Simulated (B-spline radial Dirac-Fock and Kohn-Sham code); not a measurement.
Binding energies of Lr⁷⁹⁺

System: lawrencium as Lr⁷⁹⁺, [Ar] 3d6; nuclear rms radius 5.9465 fm (A = 266).

Level of theory: Dirac-Fock energy differences between relaxed states, corrected for Breit and QED terms; an atomic code on a B-spline grid. Correlation and solid-state effects are left out. Energies are counted from the vacuum level.

All terms are in eV, carry their sign (relaxation lowers the binding energy) and add up to the binding energy; ⟨r⟩ is the mean radius of the orbital in the initial state.

```
  subshell  −ε (Koopmans)  relaxation    Breit      QED  binding energy  ⟨r⟩ (bohr)
    K (1s)       160686.9      -57.36  -715.35  -386.59        159527.6       0.011
   L1 (2s)        36649.2      -17.35   -95.62   -70.12         36466.1       0.047
L2 (2p1/2)        35717.8      -22.53  -157.08   -10.47         35527.7       0.037
L3 (2p3/2)        28814.9      -15.98   -74.33   -10.56         28714.0       0.049
   M1 (3s)        13781.4       -2.59   -23.01   -17.65         13738.2       0.119
M2 (3p1/2)        13381.3       -3.36   -37.18    -3.43         13337.4       0.111
M3 (3p3/2)        11602.1       -2.19   -17.30    -3.52         11579.0       0.130
 M4,5 (3d)        10874.9       -3.00   -12.37     0.17         10859.7       0.116
```

For the deepest level, K (1s), the Breit terms make up -0.448 % of the binding energy, QED -0.242 % and orbital relaxation -0.036 %.

Spin-orbit splittings: 2p 6813.8 eV, 3p 1758.3 eV.

Going to the tabulated ground configuration of the next ion removes an electron from M4,5 (3d), computed at 10859.7 eV. NIST lists 10720 ± 140 eV as the ionisation energy of this species (theoretical), -139.74 eV from the computed value, within the stated uncertainty.
